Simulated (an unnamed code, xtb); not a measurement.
Pulling on the Si4–H5 bond in GaH5Si (SMILES [SiH3][GaH2]) (multiplicity 1 held, fragments rigid). Energies count from the point at 1.488 Å.
Geometry at that point (charge 0, multiplicity 1):
```tsv
atom	x (Å)	y (Å)	z (Å)
Ga	0.0214	-0.3802	-0.7300
H	-1.2890	-0.5161	-1.5946
H	1.3585	-0.9627	-1.3251
Si	-0.0393	0.7330	1.4213
H	-0.0485	2.2044	1.2014
H	1.1342	0.4111	2.2710
H	-1.2689	0.3879	2.1794
```

R- and RO- levels are restricted; in cc, def2 and unpolarised 6-31G sets they are followed outwards from rest. U- levels take the lowest unrestricted solution at each point, which mixes spins at long bonds. Curves can end on different states.

Cores are frozen in the correlated methods. Filled d and f shells under p-block atoms count as core.

Run with the unnamed code; xtb for the GFN methods. Values without a source in brackets are computed. The GFN methods have no spin term and hold the electronic entropy of 300 K.

Task: One of these levels gives 386.9 kJ/mol for the energy at R = 4.761 Å. Name it.
A. R-r2SCAN/def2-TZVPP
B. U-r2SCAN/def2-TZVPP
C. R-CCSD(T)/def2-TZVPP
D. GFN2-xTB

Result: D, GFN2-xTB. The others give 501.4 (R-r2SCAN/def2-TZVPP), 355.3 (U-r2SCAN/def2-TZVPP), 314.9 (R-CCSD(T)/def2-TZVPP). Restricted CCSD(T) breaks down at so long a bond, where its curve typically turns over, so its value here is a failure of the method and not the bond's true energy.

Doubts at one or more of the structures used: a restricted determinant that unrestricted orbitals would lower (R-r2SCAN/def2-TZVPP, R-CCSD(T)/def2-TZVPP); a spin-contaminated determinant (U-r2SCAN/def2-TZVPP); other coupled-cluster roots lie near (R-CCSD(T)/def2-TZVPP); T1 above 0.05 (R-CCSD(T)/def2-TZVPP).
